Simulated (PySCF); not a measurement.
## Do core-level shifts follow atomic charges?

Compound: C4H3O4S (charge -1).
Z-matrix (Å and degrees, PBE0-D3(BJ)/def2-SVP geometry), rows numbered from 1:
```
O 
S   1  1.4751
O   2  1.4728  1  115.19
O   2  1.4729  1  115.09  3   136.89
C   2  1.8029  1  101.35  3  -111.38
C   5  1.3666  2  130.51  1    -0.63
C   6  1.4304  5  106.21  2   179.72
C   7  1.3650  6  105.68  5    -0.06
O   8  1.3474  7  110.42  6     0.04
H   6  1.0863  5  124.22  2    -0.22
H   7  1.0892  6  127.94  5  -180.00
H   8  1.0876  7  133.33  6  -179.89
```

Binding energies: PySCF 2.14.0, delta-SCF UKS SCAN, pcX-2 on the ionised atom, pcseg-1 elsewhere, spin-free X2C. Charges: PBE0/pcSseg-1 ground-state density, for the ionised atom.

```tsv
atom	environment	C 1s (eV)	Mulliken (e)	IAO (e)	Hirshfeld (e)	ESP (e)
C6	aromatic CH carbon	286.56	-0.156	-0.232	-0.110	-0.151
C7	aromatic CH carbon	287.11	-0.184	-0.238	-0.113	-0.334
C5	substituted aromatic carbon	287.57	-0.054	-0.086	+0.018	+0.015
C8	aromatic CH next to a ring oxygen	288.03	+0.127	-0.020	-0.021	-0.042
```

Question: How well does each charge scheme correlate with the binding energies over these sites?

Answer: IAO: r = 0.92, slope 5.4 eV per e; Mulliken: r = 0.88, slope 3.9 eV per e; Hirshfeld: r = 0.78, slope 7.5 eV per e; ESP: r = 0.54, slope 2.2 eV per e. IAO charges have the highest r, on only 4 points.

Question: The point-charge model writes a binding energy as kq + V + constant, with V the potential of the other atoms' charges at the site. What does it give with the IAO charges?

Answer: V = Σ 14.40 eV Å × q/r over all other atoms: -2.07 eV at C6, -1.78 eV at C7, -2.51 eV at C5, -4.44 eV at C8. Fitting binding energy − V to q gives k = 15.2 eV per e and leaves an rms residual of 0.53 eV, against 0.21 eV for the fit on q alone. The model has no term for differences in relaxation between sites.

The species carries charge -1, so core ionisation leaves a neutral species. The basis sets have no added diffuse functions. Isolated species at its PBE0-D3(BJ)/def2-SVP geometry, gas phase. The geometry's basis has no diffuse functions, a weakness for an anion.

Of two timed runs behind this (inputs of 12 atoms), the shorter took 22 s of wall time and the longer 96 s, on one thread (processor not recorded). For example: PBE0/pcSseg-1 NMR shielding, 22 s.
